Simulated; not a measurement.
All-electron atom: neutral erbium in [Xe] 4f12 6s2. All-electron calculation, Dirac Kohn-Sham, LDA (Slater exchange, Perdew-Wang correlation), spin-unpolarised, spherical densities, point nucleus; open shells are shared between the two j in proportion to 2j + 1. Program: a radial shooting solver on a logarithmic mesh with Libxc functionals.

Normalised radial functions P(r) = r R(r) (large component), r in bohr:

| r | 4d5/2 | 5p3/2 |
|---|---|---|
| 0.002198 | 0.0001 | 0.0032 |
| 0.003003 | 0.0002 | 0.0056 |
| 0.00407 | 0.0004 | 0.0098 |
| 0.00556 | 0.0011 | 0.0170 |
| 0.007595 | 0.0026 | 0.0289 |
| 0.01038 | 0.0061 | 0.0480 |
| 0.01418 | 0.0142 | 0.0768 |
| 0.01921 | 0.0313 | 0.1154 |
| 0.02625 | 0.0677 | 0.1627 |
| 0.03586 | 0.1386 | 0.2046 |
| 0.04899 | 0.2638 | 0.2131 |
| 0.06692 | 0.4546 | 0.1490 |
| 0.0907 | 0.6759 | -0.0046 |
| 0.1239 | 0.8292 | -0.2086 |
| 0.1693 | 0.7118 | -0.3088 |
| 0.2313 | 0.1683 | -0.1413 |
| 0.3134 | -0.6523 | 0.2295 |
| 0.4282 | -1.3259 | 0.4636 |
| 0.585 | -1.3966 | 0.2138 |
| 0.7991 | -0.9484 | -0.3831 |
| 1.092 | -0.4248 | -0.8495 |
| 1.48 | -0.1247 | -0.8906 |
| 2.021 | -0.0204 | -0.6071 |
| 2.762 | -0.0016 | -0.2788 |
| 3.773 | -0.0001 | -0.0831 |
| 5.154 | 0.0000 | -0.0144 |
| 6.985 | 0.0000 | -0.0013 |
| 9.543 | 0.0000 | 0.0000 |
| 13.04 | 0.0000 | 0.0000 |

4d5/2: eigenvalue -161.73 eV, 1 radial node at r = 0.247 bohr, <r> = 0.589 bohr, 90 % of the charge inside 0.886 bohr. 5p3/2: eigenvalue -24.985 eV, 3 radial nodes at r = 0.0900, 0.262, 0.660 bohr, <r> = 1.54 bohr, 90 % of the charge inside 2.28 bohr.

The run behind this took 0.26 s (wall time) on one thread of Arm Neoverse N1. The host was shared, so the time is rough.
